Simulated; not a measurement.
The numbers below are computed, except where a source is named.
All-electron atom: Cf IX in [Rn] 5f4.

Code: a radial shooting solver on a logarithmic mesh with Libxc functionals. Model: scalar-relativistic Kohn-Sham, r2SCAN, spin-polarised, spherical densities, finite nucleus; open shells are filled with parallel spins first (spin-orbit coupling, left out, can overturn this in heavy ions); meta-GGA in the generalised Kohn-Sham scheme; Fermi nuclear charge, rms radius 5.84 fm (estimated from 0.836 A^(1/3) + 0.57 fm).

Energy parts (eV):
part                       energy
total                  -895291.32
kinetic                1082466.58
electron-nucleus      -2281716.96
Hartree                 318241.10
exchange-correlation    -14282.04

Orbitals (lengths in bohr, moments of r in powers of bohr; r(90%) holds 90 % of the orbital's charge):
\begin{tabular}{lrrrrrr}
orbital & occ. & eigenvalue (eV) & <1/r> & <r> & <r^4> & r(90%) \\ \hline
1s up & 1 & -135764.4 & 138.0 & 0.01240 & 1.390e-07 & 0.0231 \\
1s down & 1 & -135764.4 & 138.0 & 0.01240 & 1.390e-07 & 0.0231 \\
2s up & 1 & -26167.38 & 32.60 & 0.05198 & 0.00001841 & 0.0815 \\
2s down & 1 & -26167.38 & 32.60 & 0.05198 & 0.00001841 & 0.0815 \\
2p up & 3 & -21250.03 & 26.21 & 0.04936 & 0.00001797 & 0.0809 \\
2p down & 3 & -21250.02 & 26.21 & 0.04936 & 0.00001797 & 0.0809 \\
3s up & 1 & -6856.766 & 11.95 & 0.1342 & 0.0006462 & 0.197 \\
3s down & 1 & -6855.747 & 11.95 & 0.1342 & 0.0006461 & 0.197 \\
3p up & 3 & -5507.622 & 10.17 & 0.1400 & 0.0008124 & 0.210 \\
3p down & 3 & -5506.541 & 10.17 & 0.1400 & 0.0008122 & 0.210 \\
3d up & 5 & -4445.000 & 9.352 & 0.1279 & 0.0006346 & 0.198 \\
3d down & 5 & -4444.173 & 9.353 & 0.1279 & 0.0006344 & 0.198 \\
4s up & 1 & -1917.653 & 5.231 & 0.2887 & 0.01260 & 0.412 \\
4s down & 1 & -1917.202 & 5.229 & 0.2888 & 0.01261 & 0.412 \\
4p up & 3 & -1476.518 & 4.529 & 0.3135 & 0.01807 & 0.452 \\
4p down & 3 & -1476.243 & 4.528 & 0.3135 & 0.01807 & 0.452 \\
4d up & 5 & -1069.769 & 4.085 & 0.3243 & 0.02233 & 0.478 \\
4d down & 5 & -1069.403 & 4.084 & 0.3243 & 0.02230 & 0.478 \\
4f up & 7 & -654.3694 & 3.744 & 0.3153 & 0.02328 & 0.484 \\
4f down & 7 & -653.5369 & 3.744 & 0.3153 & 0.02320 & 0.484 \\
5s up & 1 & -540.5858 & 2.402 & 0.5893 & 0.2088 & 0.829 \\
5s down & 1 & -537.7138 & 2.412 & 0.5876 & 0.2066 & 0.826 \\
5p up & 3 & -399.8467 & 2.065 & 0.6626 & 0.3411 & 0.938 \\
5p down & 3 & -395.9762 & 2.074 & 0.6607 & 0.3381 & 0.936 \\
5d up & 5 & -259.5799 & 1.758 & 0.7560 & 0.6133 & 1.09 \\
5d down & 5 & -255.1033 & 1.763 & 0.7550 & 0.6143 & 1.09 \\
5f up & 4 & -126.3681 & 1.346 & 0.9578 & 1.831 & 1.44 \\
5f down & 0 & -122.0233 & 1.339 & 0.9659 & 1.928 & 1.46 \\
6s up & 1 & -172.5336 & 1.120 & 1.198 & 3.488 & 1.68 \\
6s down & 1 & -169.5541 & 1.105 & 1.210 & 3.632 & 1.69 \\
6p up & 3 & -131.2130 & 0.9419 & 1.393 & 6.390 & 1.95 \\
6p down & 3 & -129.2484 & 0.9287 & 1.407 & 6.640 & 1.97 \\
\end{tabular}

The highest occupied level is 5f up at -126.37 eV. Spin moment in Bohr magnetons: 4.

Run time: the run behind this needed 0.61 s on one thread (processor not recorded).
